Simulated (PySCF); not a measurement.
Someone meant to run MN15/def2-SV(P) (PySCF) on C4H4N (SMILES [c]1ccc[nH]1), doublet, geometry from GFN2-xTB.

Here is a job for PySCF.
```python
from pyscf import gto, scf, dft

mol = gto.M(
    atom='''
H    -0.003065    0.077358    2.151395
N    -0.001736    0.064789    1.145774
C    -0.005442    1.142965    0.340320
C     0.004160   -1.051983    0.356335
C    -0.002191    0.778838   -0.965071
C     0.004021   -0.643085   -0.948739
H     0.007941   -2.036838    0.779934
H    -0.003873    1.411739   -1.827310
H     0.007859   -1.266196   -1.821507
''',
    basis='def2-sv(p)',
    charge=0,
    spin=3,
    verbose=4,
)

mf = dft.UKS(mol)
mf.xc = 'mn15'
mf.kernel()
```

The log (banner, timings and long lists left out):

```
PySCF version 2.14.0

[INPUT] verbose = 4
[INPUT] num. atoms = 9
[INPUT] num. electrons = 35
[INPUT] charge = 0
[INPUT] spin (= nelec alpha-beta = 2S) = 3
[INPUT] symmetry False subgroup None
[INPUT] Mole.unit = angstrom
[INPUT] Symbol           X                Y                Z      unit          X                Y                Z       unit  Magmom
[INPUT]  1 H     -0.003065000000   0.077358000000   2.151395000000 AA   -0.005792010572   0.146185433544   4.065547335759 Bohr   0.0
[INPUT]  2 N     -0.001736000000   0.064789000000   1.145774000000 AA   -0.003280564552   0.122433465884   2.165199060647 Bohr   0.0
[INPUT]  3 C     -0.005442000000   1.142965000000   0.340320000000 AA   -0.010283889570   2.159890819964   0.643111594712 Bohr   0.0
[INPUT]  4 C      0.004160000000  -1.051983000000   0.356335000000 AA    0.007861260678  -1.987959757698   0.673375558597 Bohr   0.0
[INPUT]  5 C     -0.002191000000   0.778838000000  -0.965071000000 AA   -0.004140389939   1.471790515404  -1.823719880760 Bohr   0.0
[INPUT]  6 C      0.004021000000  -0.643085000000  -0.948739000000 AA    0.007598588747  -1.215254524816  -1.792856873694 Bohr   0.0
[INPUT]  7 H      0.007941000000  -2.036838000000   0.779934000000 AA    0.015006315155  -3.849065980107   1.473861655237 Bohr   0.0
[INPUT]  8 H     -0.003873000000   1.411739000000  -1.827310000000 AA   -0.007318909280   2.667800069367  -3.453115444679 Bohr   0.0
[INPUT]  9 H      0.007859000000  -1.266196000000  -1.821507000000 AA    0.014851357613  -2.392763660020  -3.442149363978 Bohr   0.0

nuclear repulsion = 153.581316492696
number of shells = 38
number of NR pGTOs = 136
number of NR cGTOs = 78
basis = def2-sv(p)
ecp = {}

******** <class 'pyscf.dft.uks.UKS'> ********
method = UKS
initial guess = minao
damping factor = 0
level_shift factor = 0
DIIS = <class 'pyscf.scf.diis.CDIIS'>
diis_start_cycle = 1
diis_space = 8
diis_damp = 0
SCF conv_tol = 1e-09
SCF conv_tol_grad = None
SCF max_cycles = 50
direct_scf = True
direct_scf_tol = 1e-13
number electrons alpha = 19  beta = 16
XC library pyscf.dft.libxc version 7.1.2
    S. Lehtola, C. Steigemann, M. J. T. Oliveira, and M. A. L. Marques,  SoftwareX 7, 1–5 (2018)
XC functionals = mn15
    H. S. Yu, X. He, S. L. Li, and D. G. Truhlar,  Chem. Sci. 7, 5032–5051 (2016)
    H. S. Yu, X. He, S. L. Li, and D. G. Truhlar,  Chem. Sci. 7, 5032–5051 (2016)
radial grids:
    Treutler-Ahlrichs [JCP 102, 346 (1995); DOI:10.1063/1.469408] (M4) radial grids

becke partition: Becke, JCP 88, 2547 (1988); DOI:10.1063/1.454033
pruning grids: <function nwchem_prune>
grids dens level: 3
symmetrized grids: False
atomic radii adjust function: <function treutler_atomic_radii_adjust>
small_rho_cutoff = 0
Set gradient conv threshold to 3.16228e-05
tot grids = 109608
init E= -210.122094878391

cycle= 1 E= -208.806453057143  delta_E= 1.32  |g|= 0.256  |ddm|= 2.78

cycle= 2 E= -208.799504008591  delta_E= 0.00695  |g|= 0.322  |ddm|= 0.799

cycle= 3 E= -208.853215622229  delta_E= -0.0537  |g|= 0.0656  |ddm|= 0.424

cycle= 4 E= -208.856048910489  delta_E= -0.00283  |g|= 0.048  |ddm|= 0.166

cycle= 5 E= -208.857598022284  delta_E= -0.00155  |g|= 0.01  |ddm|= 0.0607

cycle= 6 E= -208.857827850245  delta_E= -0.00023  |g|= 0.00625  |ddm|= 0.048

cycle= 7 E= -208.857890542165  delta_E= -6.27e-05  |g|= 0.00324  |ddm|= 0.0256

cycle= 8 E= -208.857919590104  delta_E= -2.9e-05  |g|= 0.00178  |ddm|= 0.0206

cycle= 9 E= -208.857933893424  delta_E= -1.43e-05  |g|= 0.00122  |ddm|= 0.0151

cycle= 10 E= -208.857942013688  delta_E= -8.12e-06  |g|= 0.000835  |ddm|= 0.0109

cycle= 11 E= -208.85795101269  delta_E= -9e-06  |g|= 0.000641  |ddm|= 0.0152

cycle= 12 E= -208.85795974707  delta_E= -8.73e-06  |g|= 0.000423  |ddm|= 0.018

cycle= 13 E= -208.85796314315  delta_E= -3.4e-06  |g|= 0.000222  |ddm|= 0.0146

cycle= 14 E= -208.857963883705  delta_E= -7.41e-07  |g|= 8.19e-05  |ddm|= 0.00635

cycle= 15 E= -208.857963967825  delta_E= -8.41e-08  |g|= 4.07e-05  |ddm|= 0.00274

cycle= 16 E= -208.857963973411  delta_E= -5.59e-09  |g|= 9.43e-06  |ddm|= 0.000725

cycle= 17 E= -208.857963973474  delta_E= -6.35e-11  |g|= 5.98e-06  |ddm|= 2.86e-05

Extra cycle  E= -208.85796397349  delta_E= -1.6e-11  |g|= 6.78e-06  |ddm|= 1.45e-05
converged SCF energy = -208.85796397349  <S^2> = 3.7612825  2S+1 = 4.0056373
```

**Question.** Find the mistake and give the fix.

**Answer.** The spin was typed as 3, another state of the same parity. The run ends without an error, but with the wrong result: -208.85796 Eh against -209.02626 Eh for the correct input (105.6 kcal/mol). Signs: electrons (alpha, beta) 19, 16 in place of 18, 17; <S^2> 3.76 in place of 0.76. Mend: spin=1.
```diff
     charge=0,
-    spin=3,
+    spin=1,
 )
```
